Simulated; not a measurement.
Reaction (formal exchange of groups at a B–F bond): `FBOC[SiH3]` + `FC(F)([SiH3])Cl` → `[SiH3]BOC[SiH3]` + `FC(F)(F)Cl`

Program: an electronic-structure code. Geometries: PBE0-D4/def2-TZVP. ΔE: electronic, gas phase. CCSD(T)/CBS is the MP2 limit (def2-TZVPP, def2-QZVPP) plus CCSD(T) − MP2 in def2-TZVPP, frozen cores. Functionals use def2-TZVPP. Each species was taken in one conformer, which may not be the lowest.

CCSD(T)/CBS gives +195.2 kJ/mol.

Task: Another level gave +197.1 kJ/mol. Which?
A. ωB97X-V/def2-TZVPP
B. B2PLYP/def2-TZVPP
C. CCSD/def2-TZVPP
D. PBE/def2-TZVPP

Result: B. B2PLYP 197.1, PBE 175.7, ωB97X-V 184.2, CCSD/def2-TZVPP 189.6 kJ/mol.

Largest T1 diagnostic among the species: 0.015.

CCSD(T)/CBS has its own doubt, a few kJ/mol and more with outer-core shells, so smaller differences from it don't rank the levels.

Wall-clock times of runs on species here: CCSD(T)/def2-TZVPP single point (4 runs), 14 s to 18 min each. They ran on 2 to 4 threads of Arm Neoverse V1 (where recorded). Some shared hosts; development build.
